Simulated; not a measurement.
Results of a calculation; reference values are marked as such.
The gold ion Au3+, 76 electrons, occupied as [Kr] 4d10 4f14 5s2 5p4 5d10 (not the ground configuration). Level of theory: scalar-relativistic Kohn-Sham, exchange-only r2SCAN, spin-polarised, spherical densities, finite nucleus; open shells are filled with parallel spins first (spin-orbit coupling, left out, can overturn this in heavy ions); meta-GGA in the generalised Kohn-Sham scheme; Fermi nuclear charge, rms radius 5.4371 fm (a radial shooting solver on a logarithmic mesh with Libxc functionals).

X-ray form factor f0, the Fourier transform of the density (f0(0) = 76):

sin(theta)/lambda (1/angstrom),f0 (electrons)
0.05,75.302
0.1,73.321
0.15,70.362
0.2,66.808
0.25,63.025
0.3,59.284
0.4,52.504
0.5,46.875
0.6,42.192
0.8,34.598
1,28.513
1.25,22.747
1.5,18.877
2,14.705

The calculation behind this took 0.3 s of wall time on one thread (processor not recorded).
